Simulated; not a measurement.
Reaction (hydrogenolysis of a C–C bond): `FC(C=S)N[SiH3]` + H₂ → `FCN[SiH3]` + `C=S`

Computed with an electronic-structure code on PBE0-D4/def2-TZVP structures; ΔE is electronic, products minus reactants. CCSD(T)/CBS adds triple-zeta CCSD(T) − MP2 to the extrapolated MP2 energy (def2 sets, frozen cores). This one scheme is used for every species. Functionals use def2-TZVPP. B3LYP here is the variant with VWN-RPA as its local correlation; programs differ in this. One conformer a species, not always the lowest.

**Question.** Is it downhill or uphill in electronic energy at CCSD(T)/CBS, and by how much? (Best estimate.)

**Answer.** Computed: Downhill: ΔE = -40.5 kJ/mol.

**Question.** What do these levels give: B3LYP-D4, B2PLYP, PBE0, SCS-MP2/def2-TZVPP, CCSD/def2-TZVPP, HF/def2-QZVPP? (An estimate is asked.)

**Answer.** The program gave: B3LYP-D4 -40.3, B2PLYP -46.6, PBE0 -45.0, SCS-MP2/def2-TZVPP -42.0, CCSD/def2-TZVPP -47.9, HF/def2-QZVPP -68.1 kJ/mol.

Largest T1 diagnostic among the species: 0.016.

The D4 term adds +12.9 kJ/mol with B3LYP and +7.3 kJ/mol with PBE0; it sums over pairs of atoms, weighted by their polarisabilities, and B3LYP, whose exchange is more repulsive, gets the larger term. In def2-TZVPP, CCSD(T) changes the Hartree–Fock value by +26.0 kJ/mol (the triples alone add +6.3 kJ/mol) and MP2 changes it by +33.5 kJ/mol. From PBE to PBE0 (25 % exact exchange), in def2-TZVPP and without D4, ΔE moves by −4.1 kJ/mol.

Wall-clock times of runs on species here (2 to 12 atoms): PBE0-D4/def2-TZVPP single point (4 runs), 0.05 to 3.3 s each on 2 threads, plus one NVIDIA H100 GPU for one of the runs; PBE0-D4/def2-TZVP relaxation (4 runs), 0.15 to 56 s each on 2 threads, plus one NVIDIA H100 GPU for one of the runs. They ran on AMD EPYC 7R13 or Arm Neoverse V1 (where recorded). Some hosts and some GPUs were shared, and the program was a development build.
